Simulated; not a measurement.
`[CH3][Al]([SiH3])[SH]` + `CCOB(C)Cl` → `C[CH2][Al]([CH3])[SH]` + `CB(Cl)O[SiH3]`  (redistribution)

Isolated molecules relaxed with PBE0-D4/def2-TZVP; ΔE leaves out vibrations. CBS: MP2 limit from def2 TZ/QZ plus the TZ coupled-cluster correction, frozen cores. Functionals use def2-TZVPP. B3LYP here is the variant with VWN-RPA as its local correlation; programs differ in this. One conformer a species, not always the lowest.

(1) Is it downhill or uphill in electronic energy at CCSD(T)/CBS, and by how much? (Estimate.)

(2) What do these levels give: PBE-D4, PBE0-D4, B3LYP-D4, ωB97X-V, ωB97M-V, r2SCAN, PBE0, B3LYP, MP2/def2-TZVPP, SCS-MP2/def2-TZVPP, HF/def2-QZVPP, CCSD/CBS(def2)? (Estimate.)

Largest T1 diagnostic among the species: 0.012.

Results:

(1) Computed: Downhill: ΔE = -144.3 kJ/mol.

(2) Computed: PBE-D4 -117.7, PBE0-D4 -125.8, B3LYP-D4 -139.2, ωB97X-V -135.9, ωB97M-V -147.3, r2SCAN -136.9, PBE0 -124.6, B3LYP -136.7, MP2/def2-TZVPP -154.7, SCS-MP2/def2-TZVPP -151.8, HF/def2-QZVPP -153.5, CCSD/CBS(def2) -146.7 kJ/mol.

From PBE to PBE0 (25 % exact exchange), in def2-TZVPP and without D4, ΔE moves by −8.4 kJ/mol.

Wall-clock times of runs on species here: PBE0-D4/def2-TZVP vibrational analysis (3 runs), 2.2 to 2.5 min each. They ran on 4 threads of Arm Neoverse V1 or Intel Xeon 6975P-C (where recorded). Some shared hosts; development build.
